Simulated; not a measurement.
Values are calculated unless marked as measured or tabulated.
Species: Be I. Configuration: [He] 2s1 3d1 (not the ground configuration). Level of theory: Dirac Kohn-Sham, PBE, spin-unpolarised, spherical densities, finite nucleus; open shells fill j = l - 1/2 first; Fermi nuclear charge, rms radius 2.519 fm (a radial shooting solver on a logarithmic mesh with Libxc functionals).

Normalised radial functions P(r) = r R(r) (large component), r in bohr:

```
   r/bohr * 1s1/2, o 3d3/2 (the largest magnitude, 1.38, reaches the edge; | marks zero, & curves that meet)
  0.02342 o           *
  0.03002 o               *
  0.03846 o                  *
  0.04969 o                       *
  0.06367 o                            *
  0.08159 o                                 *
   0.1046 o                                       *
    0.134 o                                             *
   0.1731 o                                                  *
   0.2218 o                                                     *
   0.2842 o                                                      *
   0.3642 o                                                   *
   0.4667 o                                             *
   0.6029 o                                    *
   0.7726 o                         *
     0.99 |o              *
    1.269 |o      *
    1.639 | o*
      2.1 |* o
    2.691 *   o
    3.449 *     o
    4.419 *       o
    5.709 *          o
    7.315 *            o
    9.374 *            o
    12.01 *          o
    15.39 *      o
    19.88 *  o
    25.48 *o
    32.65 &
```

1s1/2: eigenvalue -114.58 eV, 0 radial nodes, <r> = 0.420 bohr, 90 % of the charge inside 0.758 bohr. 3d3/2: eigenvalue -0.709 eV, 0 radial nodes, <r> = 9.78 bohr, 90 % of the charge inside 14.7 bohr.

Timing: the run behind this took 0.04 s of wall time on one thread of Arm Neoverse V2. The host was shared with other jobs.
